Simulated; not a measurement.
Reactions of CH₆ClFO₂Si₂, SMILES `O[SiH](F)C[SiH](O)Cl`.

Gas-phase electronic energies from the program, PBE0-D4/def2-TZVP geometries. CCSD(T)/CBS is the MP2 limit (def2-TZVPP, def2-QZVPP) plus CCSD(T) − MP2 in def2-TZVPP, frozen cores. This one scheme is used for every species. Functionals use def2-TZVPP. B3LYP here is the variant with VWN-RPA as its local correlation; programs differ in this. Triplets are unrestricted, without spin–orbit coupling. For Ge outer-core shells are correlated without core-valence functions, which leaves a few kJ/mol of doubt a bond. Scalar relativity is left out up to krypton. Each species was taken in one conformer, which may not be the lowest.

| reaction | HF/CBS(def2) (kJ/mol) | ωB97M-V (kJ/mol) | B3LYP-D4 (kJ/mol) | CCSD/CBS(def2) (kJ/mol) |
| --- | --- | --- | --- | --- |
| `O[Si@H](Cl)C[Si@@H](O)F` + `CO[SiH](O)Cl` → `CO[SiH](O)F` + `O[Si@H](Cl)C[Si@H](O)Cl` | -1 | -2 | -3 | -3 |
| `O[Si@H](Cl)C[Si@@H](O)F` → `CO[SiH](F)O[SiH2]Cl` | -51 | 0 | -14 | -9 |
| `O[Si@H](Cl)C[Si@@H](O)F` + `C[S][GeH2][Cl]` → `O[SiH](Cl)[S][GeH2][Cl]` + `CC[SiH](O)F` | -45 | -42 | -44 | -45 |
| `O[Si@H](Cl)C[Si@@H](O)F` + `N[SiH](F)S` → `O[Si@H](F)C[Si@H](O)F` + `N[SiH](S)Cl` | -3 | -4 | -5 | -5 |
| `O[Si@H](Cl)C[Si@@H](O)F` + `[NH2][GeH2][OH]` → `[OH][GeH2][NH][SiH](O)Cl` + `C[SiH](O)F` | -82 | -73 | -76 | -75 |
| `O[Si@H](Cl)C[Si@@H](O)F` → `[CH2]` (triplet) + `O[Si@H](Cl)[Si@@H](O)F` | 384 | 541 | 517 | 521 |
| `O[Si@H](Cl)C[Si@@H](O)F` + `N[SiH](O)O` → `O[SiH](O)N[SiH](O)Cl` + `C[SiH](O)F` | -74 | -62 | -66 | -64 |
| `O[Si@H](Cl)C[Si@@H](O)F` + H–F → `O[Si@H](F)C[Si@H](O)F` + HCl | -66 | -52 | -53 | -52 |
| `O[Si@H](Cl)C[Si@@H](O)F` + `NC(F)[SiH2]O` → `N[C@@H](F)[Si@@H](O)F` + `O[SiH2]C[SiH](O)Cl` | -2 | -7 | -8 | -6 |
| `O[Si@H](Cl)C[Si@@H](O)F` + HCl → `O[SiH](Cl)CCl` + `O[SiH2]F` | 87 | 104 | 99 | 101 |

Problem. Give the CCSD(T)/CBS values in the same order. (An estimate is asked.)

Solution. The calculation gave: -3, -4, -45, -5, -75, 532, -63, -49, -7, 102 kJ/mol.

Largest T1 diagnostic: 0.012, for `N[C@@H](F)[Si@@H](O)F`.

Wall times of runs on species here (2 to 13 atoms): PBE0-D4/def2-TZVPP single point (25 runs), 0.15 to 8 s each on 2 to 4 threads, plus one NVIDIA H100 GPU for 8 of the runs; B97M-V/def2-TZVPP single point (13 runs), 0.45 to 16 s each on 2 to 4 threads; CCSD(T)/def2-TZVPP single point (25 runs), 0.25 s to 6.8 min each on 2 to 4 threads, plus one NVIDIA H100 GPU for 10 of the runs; PBE0-D4/def2-TZVP vibrational analysis (13 runs), 1.2 s to 3.6 min each on 2 to 4 threads. They ran on various AMD EPYC and Arm Neoverse processors (where recorded). Some hosts and some GPUs were shared with other jobs. The program was a development build.
